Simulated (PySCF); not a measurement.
Ligand exchange on a metal centre used in film growth or etching (Ti CH3-H). All species are isolated molecules in the gas phase.

The charge on the central atom (meta-Löwdin) from two functionals at the same geometries (PBE-D3(BJ)/def2-SVP), both in PySCF: PBE-D3(BJ)/def2-TZVP and TPSSh-D3(BJ)/def2-TZVP. 

```tsv
species	PBE-D3(BJ)/def2-TZVP (e)
0 of 4 CH3 replaced by H	1.21
1 of 4 CH3 replaced by H ([Ti(CH3)3(H)])	1.10
3 of 4 CH3 replaced by H ([Ti(CH3)(H)3])	0.97
4 of 4 CH3 replaced by H	0.92
```

Q: What does TPSSh-D3(BJ)/def2-TZVP give for each?

A: 
- 0 of 4 CH3 replaced by H: 1.29
- 1 of 4 CH3 replaced by H ([Ti(CH3)3(H)]): 1.20
- 3 of 4 CH3 replaced by H ([Ti(CH3)(H)3]): 1.08
- 4 of 4 CH3 replaced by H: 1.04
Over these rows, drawn at random from the members with no instability flagged (it was tested for open shells, ions and some series alone), PBE minus TPSSh-D3(BJ): mean -0.10 e, from -0.12 e to -0.09 e.
